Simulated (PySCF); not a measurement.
As₂BFH₄. Atoms are numbered in the order given.

```xyz
8

B      0.0000     0.0000     0.6809
As     1.8031     0.0627    -0.2972
H      2.4315    -1.0714     0.5094
H      1.3448    -0.8390    -1.4390
As    -1.8031    -0.0627    -0.2972
H     -2.4315     1.0714     0.5094
H     -1.3448     0.8390    -1.4390
F      0.0000     0.0000     2.0076
```

Coordinates come from a B3LYP-D3(BJ)/def2-SVP optimisation. This is a generated structure with no PubChem entry under its InChIKey; it may be hypothetical.

All values below come from r2SCAN/def2-TZVP in PySCF.

Atomic charges (e):

```json
[
 {"atom": "B1", "Löwdin": "-1.11", "meta-Löwdin": "0.19", "IAO": "[?]", "Mulliken": "0.22"},
 {"atom": "As2", "Löwdin": "0.37", "meta-Löwdin": "0.00", "IAO": "[?]", "Mulliken": "-0.12"},
 {"atom": "H3", "Löwdin": "0.01", "meta-Löwdin": "0.02", "IAO": "[?]", "Mulliken": "0.06"},
 {"atom": "H4", "Löwdin": "0.01", "meta-Löwdin": "0.01", "IAO": "[?]", "Mulliken": "0.06"},
 {"atom": "As5", "Löwdin": "0.37", "meta-Löwdin": "0.00", "IAO": "[?]", "Mulliken": "-0.12"},
 {"atom": "H6", "Löwdin": "0.01", "meta-Löwdin": "0.02", "IAO": "[?]", "Mulliken": "0.06"},
 {"atom": "H7", "Löwdin": "0.01", "meta-Löwdin": "0.01", "IAO": "[?]", "Mulliken": "0.06"},
 {"atom": "F8", "Löwdin": "0.33", "meta-Löwdin": "-0.26", "IAO": "[?]", "Mulliken": "-0.22"}
]
```

Problem. Some entries are withheld; supply them. (An estimate is asked for; the answer gives what the named calculation found.)

Solution. 
- B1, IAO: 0.17
- As2, IAO: 0.07
- H3, IAO: 0.00
- H4, IAO: -0.01
- As5, IAO: 0.07
- H6, IAO: 0.00
- H7, IAO: -0.01
- F8, IAO: -0.28

Problem. Give the Mayer and Wiberg (Löwdin basis) orders of the bonds. (Estimate from the structure and the level; the computed values follow.)

Solution. 
```csv
bond,Mayer,Wiberg
B1–As2,1.10,1.53
As2–H3,0.94,0.94
As2–H4,0.94,0.94
B1–As5,1.10,1.53
As5–H6,0.94,0.94
As5–H7,0.94,0.94
B1–F8,1.18,2.12
```
